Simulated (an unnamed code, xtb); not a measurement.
One start relaxed at several levels (xtb for GFN2-xTB, else the unnamed code in def2-TZVP with def2 ECPs; the unnamed code runs unrestricted): [GeI2]+ (intended: bonds Ge1–I2, Ge1–I3), bond Ge1-I3 stretched by 1.4 A.

```xyz
3

Ge     0.7069     0.9703     0.7249
I      1.8019     0.3841    -1.5237
I     -2.5090    -1.3545     0.7987
```
Charge +1, spin multiplicity 2.

Bonds are judged by distance (1.2 times the sum of covalent radii, 1.32 for bridging hydrogen, 1.5 where pieces are held stiffly; atoms across a flat four-ring of two O, N, S or halogen bridges, and doubly bridged s-block atoms, are not joined).

The multiplicity alone is fixed; the levels may sit in different spatial states.

```csv
level,first stationary point,lowering from it (kcal/mol),final structure,point group,Ge–I bonds (Å),lowest mode (cm⁻¹),"rough cost (core-s, shared machine)"
GFN2-xTB,minimum,0.0,same bonds,C2v,2.538,50,-
PBE,minimum,0.0,same bonds,C2v,2.480,62,200
PBE0,minimum,0.0,same bonds,C2v,2.445,68,400
```

Spin–orbit coupling is left out, which matters for heavy atoms.
GFN2-xTB: This xTB method has no spin polarisation; the multiplicity only sets the occupations.
PBE: Another start of this set ends 0.99 kcal/mol lower at this level (bonds 2 Ge–I, 1 I–I; C2v).
PBE: At the end point <S²> = 0.75.
PBE0: At the end point <S²> = 0.76.
